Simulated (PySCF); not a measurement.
## How methods differ on the ionisation energy of Fm⁹⁶⁺

Fm⁹⁶⁺ [He] 2s2 → Fm⁹⁷⁺ [He] 2s1 [2s1/2^1, M_J = 1/2], as a difference of total energies. All numbers are calculated (PySCF 2.14, the two-component X2C-1e Hamiltonian, in an even-tempered Gaussian basis (16 s from 110 bohr⁻², ratio 2.4; 14 p from 140 bohr⁻², ratio 2.4; 5 d from 430 bohr⁻², ratio 2.6; 4 f from 650 bohr⁻², ratio 2.6)). Correlated levels: nothing frozen; the 26 highest virtual spinors dropped. "Screened" scales the spin-orbit matrix elements by Boettger's factors to mimic the two-electron term; Breit and QED terms are absent.

```csv
method,ionisation energy (eV)
GMP2 (spin-free),40037.4
GHF (screened spin-orbit),40034.0
GMP2 (screened spin-orbit),40041.1
```

Problem. How much does correlation contribute at GMP2 (screened spin-orbit)?

Solution. 40041.1 − (40034.0) = 7.1 eV, measured against GHF (screened spin-orbit).

For this ion Breit and QED terms and the two-electron picture change, all absent here, outweigh the correlation shift from GHF to GMP2.

For comparison: 40000 ± 400 eV (theoretical estimate listed by NIST; NIST Atomic Spectra Database, ionization energies).
